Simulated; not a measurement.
Ge VI, 27 electrons, occupied as [He] 2s2 2p5 3s2 3p6 3d10 (not the ground configuration). Calculated with a radial shooting solver on a logarithmic mesh with Libxc functionals: scalar-relativistic Kohn-Sham, BLYP, spin-polarised, spherical densities, finite nucleus; open shells are filled with parallel spins first; Fermi nuclear charge, rms radius 4.0742 fm.

Normalised radial functions P(r) = r R(r), r in bohr:

| r | 3s up |
|---|---|
| 0.004485 | 0.1852 |
| 0.005656 | 0.2230 |
| 0.007132 | 0.2655 |
| 0.008995 | 0.3117 |
| 0.01134 | 0.3590 |
| 0.01442 | 0.4045 |
| 0.01819 | 0.4383 |
| 0.02293 | 0.4520 |
| 0.02892 | 0.4328 |
| 0.03648 | 0.3659 |
| 0.046 | 0.2382 |
| 0.05801 | 0.0434 |
| 0.07316 | -0.2078 |
| 0.09226 | -0.4786 |
| 0.1173 | -0.7052 |
| 0.1479 | -0.7754 |
| 0.1865 | -0.6107 |
| 0.2352 | -0.1835 |
| 0.2967 | 0.4243 |
| 0.3741 | 1.0219 |
| 0.4718 | 1.3873 |
| 0.595 | 1.3964 |
| 0.7504 | 1.1035 |
| 0.954 | 0.6755 |
| 1.203 | 0.3241 |
| 1.517 | 0.1154 |
| 1.913 | 0.0287 |
| 2.413 | 0.0046 |

3s up: eigenvalue -249.64 eV, 2 radial nodes at r = 0.0606, 0.254 bohr, <r> = 0.609 bohr, 90 % of the charge inside 0.909 bohr.

Timing: the run behind this took 0.17 s on one thread (processor not recorded).
